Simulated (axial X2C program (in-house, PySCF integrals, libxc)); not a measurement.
# Testing model relations on CnN⁺

A bond curve at the PBE0 level, with spin–orbit coupling, was computed with an in-house all-electron X2C program for linear molecules (integrals from PySCF) (basis Cn dyall-v2z [12s14p11d8f], N dyall-v2z [6s5p1d] (cores contracted in-house)) for the state Ω = 1 (⟨Sz⟩ = 0.97, ⟨Lz⟩ = 0.03 at PBE0). Its fit gives Re = 1.9342 Å, ωe = 608.7 cm⁻¹, ωexe = 4.29 cm⁻¹ and αe = 3.018e-03 cm⁻¹; the masses are 285.0000 and 14.0031 u. Two-component means X2C with spin–orbit coupling and atomic mean-field Coulomb and Gaunt terms.

(1) Find the reduced mass, Be and the force constant.

(2) Estimate De from a Morse curve and compare with the computed well depth of 2.018 eV to Cn+ + N.

(3) A Morse curve ties αe to the other constants (Pekeris). How well does that hold?

(4) Estimate the centrifugal constant by the Kratzer relation.

(5) Where do the fundamental and the first overtone lie?

The state is a single determinant with fixed occupations, the lowest that a limited PBE0 search found. Dissociation energies refer to the lowest single-determinant-based atoms at the same level and basis. Density functionals use the spin component along the axis (collinear). The functionals have no current-density term, which raises determinants with orbital currents, atoms included. With several unpaired electrons one determinant need not be a pure state. Open-shell Ω = 0 determinants with evenly filled partner blocks cannot be reached by this program, so the Ω shown need not be the lowest component. This is the Ω = 1 component of a π² triplet; the 0⁺ component is not one determinant and can lie lowest.

Answers

(1) From the PBE0 values: μ = 13.3473 u. Be = 16.8576/(μ Re²) = 0.3376 cm⁻¹. k = 5.8918×10⁻⁷ μ ωe² = 2.91 mdyn/Å.

(2) De(Morse) = ωe²/(4ωexe) = 2.677 eV against 2.018 eV computed, a ratio of 1.33. The extrapolation overshoots: the well softens faster than a Morse curve, or the lowest atomic limit lies below the one to which the curve heads.

(3) αe(Morse) = 6Be²/ωe × (√(ωexe/Be) − 1) = 2.881e-03 cm⁻¹; the PBE0 curve gives 3.018e-03 cm⁻¹, a ratio of 0.95.

(4) D = 4Be³/ωe² = 4.15e-07 cm⁻¹.

(5) ν(1←0) = ωe − 2ωexe = 600.1 cm⁻¹; ν(2←0) = 2ωe − 6ωexe = 1191.7 cm⁻¹.

Time and hardware: the calculation behind this (2 atoms in its input) took 11 s of wall time on one thread of Arm Neoverse V1. The host was shared with other jobs, which can slow a run.
